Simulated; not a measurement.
Consider the substitution at a C–C bond: `C=C([SiH3])C=S` + `[OH][AlH2]` → `[AlH2][O]C=S` + `C=C[SiH3]`.

Calculated with an electronic-structure code (gas phase, PBE0-D4/def2-TZVP geometries, no zero-point term in ΔE). CCSD(T)/CBS is the MP2 limit (def2-TZVPP, def2-QZVPP) plus CCSD(T) − MP2 in def2-TZVPP, frozen cores. This one scheme is used for every species. Functionals use def2-TZVPP. B3LYP here is the variant with VWN-RPA as its local correlation; programs differ in this. Each species was taken in one conformer, which may not be the lowest.

| level | ΔE (kcal/mol) | difference from CCSD(T)/CBS |
| --- | --- | --- |
| PBE-D4 | 3.3 | -2.3 |
| r2SCAN-D4 | 2.9 | -2.7 |
| PBE0-D4 | 3.5 | -2.1 |
| B3LYP-D4 | 3.1 | -2.5 |
| ωB97M-V | 3.2 | -2.4 |
| B2PLYP | 3.1 | -2.5 |
| PBE | 2.3 | -3.3 |
| r2SCAN | 2.6 | -3.0 |
| PBE0 | 2.5 | -3.1 |
| B3LYP | 1.4 | -4.2 |
| CCSD/def2-TZVPP | 4.2 | -1.4 |
| CCSD(T)/def2-TZVPP | 5.0 | -0.6 |
| MP2/def2-QZVPP | 7.0 | 1.4 |
| SCS-MP2/def2-QZVPP | 5.6 | 0.0 |
| HF/CBS(def2) | -0.5 | -6.1 |
| CCSD/CBS(def2) | 4.8 | -0.8 |
| CCSD(T)/CBS | 5.6 | 0 |

Largest T1 diagnostic among the species: 0.018.

The D4 term adds +1.7 kcal/mol with B3LYP and +0.9 kcal/mol with PBE0; it sums over pairs of atoms, weighted by their polarisabilities, and B3LYP, whose exchange is more repulsive, gets the larger term. In def2-TZVPP, CCSD(T) changes the Hartree–Fock value by +5.3 kcal/mol (the triples alone add +0.8 kcal/mol) and MP2 changes it by +7.0 kcal/mol.

CCSD(T)/CBS has its own doubt, a few kJ/mol and more with outer-core shells, so smaller differences from it don't rank the levels.

Wall times of runs on species here (5 to 11 atoms): PBE-D4/def2-TZVPP single point (4 runs), 0.7 to 3.2 s each on 2 to 4 threads; r2SCAN-D4/def2-TZVPP single point (4 runs), 1.3 to 6.5 s each on 2 to 4 threads; MP2/def2-QZVPP single point (3 runs), 5.5 to 34 s each on 2 to 4 threads; PBE0-D4/def2-TZVP vibrational analysis (3 runs), 22 to 65 s each on 2 threads. They ran on AMD EPYC 9R45 or Arm Neoverse V1 (where recorded). Some hosts were shared, and the program was a development build.
